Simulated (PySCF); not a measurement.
Run record: geometry optimisation, Au(CO)F, `[O+]#[C-]->[Au][F]`.

Computed with PBE0-D3(BJ)/def2-SVP geometry optimisation, gas phase, def2 core potentials past Kr (PySCF 2.14.0). Start geometry: GFN2-xTB. The input is one job of a driver script: a line of settings, then coordinates in Å.

Input:
```
{"job": {"xc": "PBE0", "basis": "def2-SVP", "d3": "d3bj", "grid": 1, "maxiter": 30, "shake": 0.03, "kind": "geom"}, "charge": 0, "multiplicity": 1}
Au     0.053580    -0.068480    -0.702910
C     -0.015340    -0.009230     1.070800
O     -0.041540    -0.021660     2.182640
F      0.086580     0.008930    -2.580990
```

Output:
```
step   0  E = -348.53495853  max force = 0.063121
step   1  E = -348.54114054  max force = 0.008245
step   2  E = -348.54138095  max force = 0.002805
step   3  E = -348.54139517  max force = 0.000401
optimisation converged
```

Energies in Eh; «max force» is the largest Cartesian gradient component in Eh/bohr.

Task: How much energy does the optimisation release, in eV?

Result: E(step 0) − E(last step) = 0.006437 Eh, which is 0.175 eV.

Main results: final energy -348.54140 Eh after 3 steps; dipole 3.86 D.

Task: Where do the atoms end?

Result: 0.065 Å rms from the input after alignment:
```
atom  x, y, z in Å
Au1    0.0400   -0.0219   -0.7425
C2    -0.0091   -0.0222    1.1167
O3    -0.0380   -0.0243    2.2492
F4     0.0903   -0.0221   -2.6539
```

Task: How long does this job take on an Intel Xeon Platinum 8375C at 2.90 GHz with one thread, shared host with 96 logical CPUs at a one-minute load of 18? And the peak memory of the process?

Result: About 9.2 s, with 0.30 GiB resident at the peak, the Python interpreter and its libraries included.
Labels such as C1 count atoms from 1, the log's own numbers from 0.
